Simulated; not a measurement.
Reactions of C$_{2}$H$_{6}$OSiTe (`CC(=O)[Te][SiH3]`).

Computed with an electronic-structure code on PBE0-D4/def2-TZVP structures; ΔE is electronic, products minus reactants. CCSD(T)/CBS is the MP2 limit (def2-TZVPP, def2-QZVPP) plus CCSD(T) − MP2 in def2-TZVPP, frozen cores. This one scheme is used for every species. Elements past krypton have def2 core potentials. For Ga, Ge, Se, Te outer-core shells are correlated without core-valence functions, which leaves a few kJ/mol of doubt a bond. Scalar relativity is left out up to krypton. One conformer a species, not always the lowest.

```csv
reaction,HF/CBS(def2) (kJ/mol),CCSD(T)/CBS(def2) (kJ/mol)
`CC(=O)[Te][SiH3]` + `[F][GeH2][CH2]Cl` → `[SiH3][Te]CCl` + `C[C](=O)[GeH2][F]`,35,44
`CC(=O)[Te][SiH3]` + acetic acid → `CC(=O)OC(C)=O` + `[SiH3][TeH]`,-16,21
`CC(=O)[Te][SiH3]` + `C[SiH2][GaH2]` → `C[SiH2][Te][SiH3]` + `C[C](=O)[GaH2]`,-55,-45
`CC(=O)[Te][SiH3]` + H₂O → `[SiH3][TeH]` + acetic acid,-79,-29
`CC(=O)[Te][SiH3]` + `[CH3][GeH]([CH3])[Cl]` → `[CH3][Ge]([CH3])([CH3])[Cl]` + `O=C[Te][SiH3]`,-1,-8
`CC(=O)[Te][SiH3]` + `C=CCC` → `CC[Te][SiH3]` + `C=CC(C)=O`,-12,0
`CC(=O)[Te][SiH3]` + `BCCO` → `CBCCO` + `O=C[Te][SiH3]`,-13,-18
`CC(=O)[Te][SiH3]` + `C[SiH2]O` → `C[SiH2]OC(C)=O` + `[SiH3][TeH]`,-70,-29
`CC(=O)[Te][SiH3]` + `CCl` → `[SiH3][Te]CCl` + acetaldehyde,30,43
`CC(=O)[Te][SiH3]` + `N=C[SeH]` → `N=C[Te][SiH3]` + `CC(=O)[SeH]`,-3,-5
```

Largest T1 diagnostic: 0.017, for `C[C](=O)[GaH2]`.

Wall times of runs on species here (3 to 14 atoms): PBE0-D4/def2-TZVPP single point (26 runs), 0.2 to 8 s each on 2 to 4 threads, plus one NVIDIA H100 GPU for 3 of the runs; PBE0-D4/def2-TZVP vibrational analysis (21 runs), 0.8 s to 5.2 min each on 2 to 4 threads, plus one NVIDIA H100 GPU for 2 of the runs. They ran on various AMD EPYC, Arm Neoverse and Intel Xeon processors (where recorded). Some hosts and some GPUs were shared with other jobs. The program was a development build.
